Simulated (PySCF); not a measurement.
Geometry (Å), X unknown:
```tsv
atom	x	y	z
X1	0.00	0.00	0.00
C2	-0.01	0.00	2.05
O3	-0.02	0.00	3.19
C4	0.01	0.01	-2.05
O5	0.01	0.01	-3.19
C6	2.05	0.01	0.01
O7	3.19	0.01	0.01
C8	-2.05	-0.01	-0.01
O9	-3.19	-0.02	-0.02
C10	-0.01	2.05	0.01
O11	-0.01	3.19	0.01
C12	0.01	-2.05	0.00
O13	0.02	-3.19	0.00
```

Total charge 0, multiplicity 1, PBE0-D3(BJ)/def2-SVP geometry.

GIAO shieldings of the other atoms, PBE, dyall-v2z on X and pcJ-1 elsewhere, two-component X2C with screened spin–orbit coupling, gas phase (PySCF).

```csv
atoms,spin-free (ppm),with spin–orbit (ppm)
O3/O5/O7/O9/O11/O13,-85.4,-82.6
C2/C4/C6/C8/C10/C12,-25.3,-19.7
```

The difference holds spin–orbit coupling.

What is X, and roughly what is its own shielding with spin–orbit coupling?

Answers

X is molybdenum (Mo); σ = 1851 ppm at X1. The compound is Mo(CO)6 (SMILES [O+]#[C-]->[Mo](<-[C-]#[O+])(<-[C-]#[O+])(<-[C-]#[O+])(<-[C-]#[O+])<-[C-]#[O+]).

Timing: of two timed runs behind this (PBE/pcJ-1 Mo:dyall-v2z NMR shielding; inputs of 13 atoms), the shorter needed 4.4 min of wall time and the longer 11 min, on one thread of Intel Xeon Platinum 8259CL. The hosts were shared with other jobs, which can slow a run.
